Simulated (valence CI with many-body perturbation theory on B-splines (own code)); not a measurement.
# From CI to CI+MBPT in Ds104+

Computed by relativistic CI+MBPT: four valence electrons over a frozen Dirac-Fock core [He], radial functions for each j: 11 s, 11 p, 9 d, 7 f, 5 g, 2 h, 1 i, with the one-electron correlation potential Σ1 (screened to all orders), the two-electron term Σ2, the three-electron term Σ3, Breit, model QED; selected single and double excitations, second order for the rest (own B-spline code, finite nucleus).

The last digits are not significant, and no measured levels were compared; by estimate large intervals hold to a few tenths of a per cent, small ones and those within an open d or f shell to about a per cent. Among the levels kept, up to 260 cm⁻¹ of a level comes from second order outside the variational space, and about a tenth of that is noise between levels of different J, which matters for small intervals.

Each rung adds one term. CI alone is the Dirac-Coulomb CI over the frozen core; QED comes last and gives the full result, which names the levels. Energies are above (2s^2 2p1/2^2) J=0 on the same rung, in × 10³ cm⁻¹.

Levels are named by their leading jj configuration (3d3/2^4 stands for four electrons in 3d with j = 3/2), which in mixed levels can hold well under half, so a name can repeat and another be missing. Letters in brackets count levels of one name in rising energy.

| Level | CI alone | + Σ1 | + Σ2 | + Σ3 | + Breit | Full |
| --- | --- | --- | --- | --- | --- | --- |
| (2s^2 2p1/2 2p3/2) J=1 | 82879 | 82887 | 82888 | 82886 | 81788 | 81756 |
| (2s^2 2p1/2 2p3/2) J=2 | 83184 | 83192 | 83193 | 83190 | 81866 | 81834 |
| (2s 2p1/2^2 2p3/2) J=2 | 87366 | 87366 | 87361 | 87358 | 86836 | 86194 |
| (2s 2p1/2^2 2p3/2) J=1 | 88535 | 88535 | 88529 | 88524 | 88138 | 87494 |
| (2s^2 2p3/2^2) J=2 | 166756 | 166772 | 166772 | 166768 | 164625 | 164552 |
| (2s^2 2p3/2^2) J=0 | 167443 | 167459 | 167460 | 167456 | 165571 | 165498 |
| (2s 2p1/2 2p3/2^2) J=2 [a] | 169979 | 169986 | 169985 | 169981 | 168478 | 167800 |
| (2s 2p1/2 2p3/2^2) J=3 | 170689 | 170697 | 170694 | 170690 | 168777 | 168099 |
| (2s 2p1/2 2p3/2^2) J=0 | 171268 | 171276 | 171275 | 171270 | 170014 | 169335 |
| (2s 2p1/2 2p3/2^2) J=2 [b] | 171937 | 171945 | 171941 | 171935 | 170279 | 169601 |
| (2s 2p1/2 2p3/2^2) J=1 [a] | 171770 | 171778 | 171773 | 171768 | 170304 | 169625 |
| (2s 2p1/2 2p3/2^2) J=1 [b] | 171815 | 171823 | 171820 | 171815 | 170342 | 169663 |
| (2p1/2^2 2p3/2^2) J=2 | 176438 | 176439 | 176428 | 176422 | 175596 | 174315 |
| (2p1/2^2 2p3/2^2) J=0 | 177134 | 177134 | 177124 | 177118 | 176552 | 175270 |
| (2s^2 2p1/2 3s) J=0 | 234378 | 234387 | 234390 | 234386 | 233065 | 233111 |
| (2s^2 2p1/2 3s) J=1 | 234452 | 234461 | 234463 | 234459 | 233077 | 233124 |
| (2s^2 2p1/2 3p1/2) J=1 | 235617 | 235624 | 235626 | 235622 | 234412 | 234276 |
| (2s^2 2p1/2 3p1/2) J=0 | 236431 | 236439 | 236439 | 236435 | 235360 | 235218 |
| (2s 2p1/2^2 3s) J=1 | 238481 | 238483 | 238480 | 238475 | 237884 | 237318 |

Problem. How does the ionisation energy move along the ladder, and which term matters most?

Solution. CI alone 50034, + Σ1 50036, + Σ2 50036, + Σ3 50035, + Breit 49843, + QED 49822 eV. The largest step is Breit, -192 eV. NIST lists 49800 ± 600 eV (theoretical).

Timing: the run behind this needed 3.1 min (wall time) on one thread of Arm Neoverse V1. The host was shared with other jobs, which can slow a run.
